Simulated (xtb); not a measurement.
Relaxation of [SbCl3]+ (intended: bonds Sb1–Cl2, Sb1–Cl3, Sb1–Cl4; all coordinates scaled by 1.25). Method: GFN2-xTB in xtb 6.7.1.

```bash
xtb start.xyz --gfn 2 --chrg 1 --uhf 1 --ohess vtight --cycles 600 --iterations 500
```

```xyz
4

Sb     0.358654     0.760256     0.800232
Cl     1.132339    -2.077856     0.905423
Cl    -2.499855     0.224893     0.345611
Cl     1.008837     1.092567    -2.051268
```

Output:

```
   -------------------------------------------------
          |                Calculation Setup                |
           -------------------------------------------------

          program call               : xtb start.xyz --gfn 2 --chrg 1 --uhf 1 --ohess vtight --cycles 600 --iterations 500
          coordinate file            : start.xyz


molecular fragmentation (1/2 indicates fragments):
1112
# atoms in fragment 1/2:     3     1
 fragment masses (1/2) :      192.67       35.45
CMA distance (Bohr)    :   5.899
constraining FC (au)   :  0.0500

           -------------------------------------------------
          |                 G F N 2 - x T B                 |
           -------------------------------------------------

        Reference                      10.1021/acs.jctc.8b01176
      * Hamiltonian:
        H0-scaling (s, p, d)           1.850000    2.230000    2.230000
        zeta-weighting                 0.500000
      * Dispersion:
        s8                             2.700000
        a1                             0.520000
        a2                             5.000000
        s9                             5.000000
      * Repulsion:
        kExp                           1.500000    1.000000
        rExp                           1.000000
      * Coulomb:
        alpha                          2.000000
        third order                    shell-resolved
        anisotropic                    true
        a3                             3.000000
        a5                             4.000000
        cn-shift                       1.200000
        cn-exp                         4.000000
        max-rad                        5.000000


          ...................................................
          :                      SETUP                      :
          :.................................................:
          :  # basis functions                  40          :
          :  # atomic orbitals                  36          :
          :  # shells                           12          :
          :  # electrons                        25          :
          :  max. iterations                   500          :
          :  Hamiltonian                  GFN2-xTB          :
          :  restarted?                      false          :
          :  GBSA solvation                  false          :
          :  PC potential                    false          :
          :  electronic temp.          300.0000000     K    :
          :  accuracy                    1.0000000          :
          :  -> integral cutoff          0.2500000E+02      :
          :  -> integral neglect         0.1000000E-07      :
          :  -> SCF convergence          0.1000000E-05 Eh   :
          :  -> wf. convergence          0.1000000E-03 e    :
          :  Broyden damping             0.4000000          :
          :  net charge                          1          :
          :  unpaired electrons                  1          :
          ...................................................

 iter      E             dE          RMSdq      gap      omega  full diag
   1    -14.6531401 -0.146531E+02  0.137E+01    0.75       0.0  T
   2    -14.3716283  0.281512E+00  0.170E+01    6.33       1.0  T
   3    -14.9440795 -0.572451E+00  0.119E+01    3.28       1.0  T
   4    -15.2660675 -0.321988E+00  0.681E+00    2.17       1.0  T
   5    -15.1955057  0.705618E-01  0.839E+00    1.03       1.0  T
   6    -15.2451953 -0.496896E-01  0.599E+00    1.25       1.0  T
   7    -15.2294049  0.157904E-01  0.666E+00    1.18       1.0  T
   8    -15.2247421  0.466284E-02  0.626E+00    1.21       1.0  T
   9    -15.2804890 -0.557470E-01  0.498E+00    1.37       1.0  T
  10    -15.3547062 -0.742171E-01  0.251E+00    1.46       1.0  T
  11    -15.3690982 -0.143921E-01  0.130E+00    1.59       1.0  T
  12    -15.3647938  0.430440E-02  0.172E+00    1.75       1.0  T
  13    -15.3698714 -0.507758E-02  0.118E+00    1.74       1.0  T
  14    -15.3739225 -0.405106E-02  0.410E-01    1.67       1.0  T
  15    -15.3738378  0.846143E-04  0.437E-01    1.63       1.0  T
  16    -15.3741324 -0.294596E-03  0.297E-01    1.63       1.0  T
  17    -15.3742917 -0.159300E-03  0.165E-01    1.65       1.0  T
  18    -15.3743285 -0.367975E-04  0.119E-01    1.65       1.0  T
  19    -15.3743540 -0.254662E-04  0.782E-02    1.65       1.0  T
  20    -15.3743658 -0.118018E-04  0.499E-02    1.65       1.0  T
  21    -15.3743703 -0.454165E-05  0.319E-02    1.65       1.6  T
  22    -15.3743723 -0.199629E-05  0.191E-02    1.65       2.6  T
  23    -15.3743731 -0.773964E-06  0.116E-02    1.65       4.3  T
  24    -15.3743734 -0.241252E-06  0.777E-03    1.65       6.4  T
  25    -15.3743735 -0.111962E-06  0.498E-03    1.65      10.0  T
  26    -15.3743735 -0.590159E-07  0.271E-03    1.65      18.5  T
  27    -15.3743736 -0.234010E-07  0.522E-04    1.65      95.8  T
  28    -15.3743735  0.104313E-08  0.705E-04    1.65      70.9  T

[...]
        21                         -0.2044302              -5.5628
        22                         -0.2015497              -5.4844
        23                         -0.2015447              -5.4843
        24                         -0.2015350              -5.4840
       ...                                ...                  ...
        36                          0.5047678              13.7354
      -------------------------------------------------------------
Refinement of some symmetry elements was terminated before convergence was reached.
Some symmetry elements may remain unidentified.
Molecule has the following symmetry elements: (C3) 3*(sigma)
It seems to be the C3v point group
                  HL-Gap            0.1706051 Eh            4.6424 eV
             Fermi-level           -0.5892892 Eh          -16.0354 eV

     #   Z          covCN         q      C6AA      α(0)
     1  51 Sb       2.455     0.501   357.304    36.223
     2  17 Cl       0.818     0.166    94.262    14.852
     3  17 Cl       0.818     0.166    94.262    14.852
     4  17 Cl       0.818     0.166    94.263    14.852

 Mol. C6AA /au·bohr⁶  :       2285.155754
 Mol. C8AA /au·bohr⁸  :     145973.177464
 Mol. α(0) /au        :         80.780194


Wiberg/Mayer (AO) data.
largest (>0.10) Wiberg bond orders for each atom

 ---------------------------------------------------------------------------
     #   Z sym  total        # sym  WBO       # sym  WBO       # sym  WBO
 ---------------------------------------------------------------------------
     1  51 Sb   3.762 --     3 Cl   1.254     2 Cl   1.254     4 Cl   1.254
     2  17 Cl   1.579 --     1 Sb   1.254     4 Cl   0.163     3 Cl   0.162
     3  17 Cl   1.579 --     1 Sb   1.254     4 Cl   0.162     2 Cl   0.162
     4  17 Cl   1.579 --     1 Sb   1.254     2 Cl   0.163     3 Cl   0.162
 ---------------------------------------------------------------------------

Topologies differ in total number of bonds
Writing topology from bond orders to xtbtopo.mol

molecular dipole:
                 x           y           z       tot (Debye)
 q only:        0.135       0.285       0.301
   full:        0.172       0.366       0.385       1.419
molecular quadrupole (traceless):
                xx          xy          yy          xz          yz          zz
 q only:        1.134      -0.965      -0.457      -1.015      -2.152      -0.677
  q+dip:        1.602      -1.364      -0.645      -1.436      -3.042      -0.956
   full:        0.890      -0.758      -0.359      -0.798      -1.690      -0.531

           -------------------------------------------------
          |                Geometry Summary                 |
           -------------------------------------------------

      molecular mass/u    :      228.1185964
   center of mass at/Å    :        0.0804056       0.1704518       0.1794742
  moments of inertia/u·Å² :        0.2937528E+03   0.2937590E+03   0.4919862E+03
rotational constants/cm⁻¹ :        0.5738714E-01   0.5738593E-01   0.3426444E-01

 * 3 selected distances

     #   Z          #   Z                                           value/Å
     1  51 Sb       2  17 Cl                                      2.3381570
     1  51 Sb       3  17 Cl                                      2.3380947 (min)
     1  51 Sb       4  17 Cl                                      2.3382743 (max)

 * 1 distinct bonds (by element types)

   Z      Z             #   av. dist./Å        max./Å        min./Å
  17 Cl  51 Sb          3     2.3381753     2.3382743     2.3380947

           -------------------------------------------------
          |               Frequency Printout                |
           -------------------------------------------------
 projected vibrational frequencies (cm⁻¹)
eigval :       -0.00    -0.00    -0.00    -0.00    -0.00     0.00
eigval :       78.69    78.71   100.23   302.62   304.53   304.68
 reduced masses (amu)
   1: 36.51   2: 61.96   3: 74.33   4: 67.67   5: 81.30   6: 42.24   7: 44.59   8: 44.61
   9: 64.73  10: 46.42  11: 59.99  12: 60.01
 IR intensities (km·mol⁻¹)
   1:  0.48   2:  2.18   3:  2.45   4:  2.77   5:  4.23   6:  0.64   7:  1.29   8:  1.19
   9:  1.07  10:  1.64  11:  6.00  12:  5.84
 Raman intensities (Ä⁴*amu⁻¹)
   1:  0.00   2:  0.00   3:  0.00   4:  0.00   5:  0.00   6:  0.00   7:  0.00   8:  0.00
   9:  0.00  10:  0.00  11:  0.00  12:  0.00
 output can be read by thermo (or use thermo option).
 writing <g98.out> molden fake output.
 recommended (thermochemical) frequency scaling factor: 1.0
           -------------------------------------------------
          |             Thermodynamic Functions             |
           -------------------------------------------------

c3v symmetry found (for desy threshold:  0.10E+00) used in thermo

          ...................................................
          :                      SETUP                      :
          :.................................................:
          :  # frequencies                           6      :
          :  # imaginary freq.                       0      :
          :  linear?                             false      :
          :  only rotor calc.                    false      :
          :  symmetry                              c3v      :
          :  rotational number                       3      :
          :  scaling factor                  1.0000000      :
          :  rotor cutoff                   50.0000000 cm⁻¹ :
          :  imag. cutoff                  -20.0000000 cm⁻¹ :
          :.................................................:

    mode    ω/cm⁻¹     T·S(HO)/kcal·mol⁻¹    T·S(FR)/kcal·mol⁻¹   T·S(vib)
   ------------------------------------------------------------------------
       1     78.69    -1.16972 ( 85.98%)    -0.92203 ( 14.02%)    -1.13500
       2     78.71    -1.16955 ( 86.00%)    -0.92194 ( 14.00%)    -1.13488
       3    100.23    -1.02855 ( 94.17%)    -0.85039 (  5.83%)    -1.01817
   ------------------------------------------------------------------------

   temp. (K)  partition function   enthalpy   heat capacity  entropy
                                   cal/mol     cal/K/mol   cal/K/mol   J/K/mol
 298.15  VIB   57.4                 2216.642     10.546     15.215
         ROT  0.166E+06              888.752      2.981     26.866
         INT  0.952E+07             3105.395     13.527     42.081
         TR   0.333E+28             1481.254      4.968     42.157
         TOT                        4586.6487    18.4950    84.2381   352.4521

       T/K    H(0)-H(T)+PV         H(T)/Eh          T*S/Eh         G(T)/Eh
   ------------------------------------------------------------------------
    298.15    0.730929E-02    0.997351E-02    0.400242E-01   -0.300507E-01
   ------------------------------------------------------------------------

         :::::::::::::::::::::::::::::::::::::::::::::::::::::
         ::                  THERMODYNAMIC                  ::
         :::::::::::::::::::::::::::::::::::::::::::::::::::::
         :: total free energy         -15.513853360999 Eh   ::
         ::.................................................::
         :: total energy              -15.483802650910 Eh   ::
         :: zero point energy           0.002664224556 Eh   ::
         :: G(RRHO) w/o ZPVE           -0.032714934645 Eh   ::
         :: G(RRHO) contrib.           -0.030050710088 Eh   ::
         :::::::::::::::::::::::::::::::::::::::::::::::::::::

optimized geometry written to: xtbopt.xyz


           -------------------------------------------------
          | TOTAL ENERGY              -15.483802650910 Eh   |
          | TOTAL ENTHALPY            -15.473829136338 Eh   |
          | TOTAL FREE ENERGY         -15.513853360999 Eh   |
          | GRADIENT NORM               0.000055353796 Eh/α |
          | HOMO-LUMO GAP               4.642400427075 eV   |
           -------------------------------------------------
```

Outcome: the intended bonds are there; minimum. Spin–orbit coupling is left out, which matters for heavy atoms. This xTB method has no spin polarisation; the multiplicity only sets the occupations. Bonds are judged by distance (1.2 times the sum of covalent radii, 1.32 for bridging hydrogen, 1.5 where pieces are held stiffly; atoms across a flat four-ring of two O, N, S or halogen bridges, and doubly bridged s-block atoms, are not joined).
